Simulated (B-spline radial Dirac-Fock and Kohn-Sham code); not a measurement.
Model: Dirac-Fock (average of configuration) total-energy differences with a finite nucleus, the Breit interaction including its frequency dependence, and self-energy and vacuum-polarisation corrections. Program: a radial B-spline solver. No correlation.

**Question.** Identify the element and charge state from the binding energies below (tabulated ground configuration; the least bound level is included).

```csv
level,binding energy (eV)
L3,10992.7
M1,3391.0
M3,2823.4
M4,2402.7
M5,2336.0
N4,704.5
"N6,7",465.7
```

**Answer.** Re¹⁸⁺: Z = 75 with 57 electrons, [Kr] 4d10 4f11.

**Question.** Identify the element and charge state from the binding energies below (tabulated ground configuration; the least bound level is included).

```csv
level,binding energy (eV)
1s,114706.2
2s,25387.6
2p1/2,24642.4
2p3/2,21210.3
3s,9601.3
3p3/2,8415.5
3d,7894.8
```

**Answer.** Th⁶⁷⁺: Z = 90 with 23 electrons, [Ar] 3d5. The hydrogen-like estimate √(E/Ry) = 91.8 for the K level lies 1.8 above Z (screening lowers it, relativity raises it); the outermost level, at 7894.8 eV, fixes the charge.

**Question.** Identify the element and charge state from the binding energies below (tabulated ground configuration; the least bound level is included).

```
level  binding energy (eV)
   L1              23578.3
   L2              22779.2
   M3               6559.5
   M4               6009.4
   N1               3498.7
   N2               3334.4
 N4,5               2788.3
```

**Answer.** Pa⁴⁹⁺: Z = 91 with 42 electrons, [Kr] 4d6.

Values without a named source are computed, but for edge energies of neutral atoms, which are taken from tables.
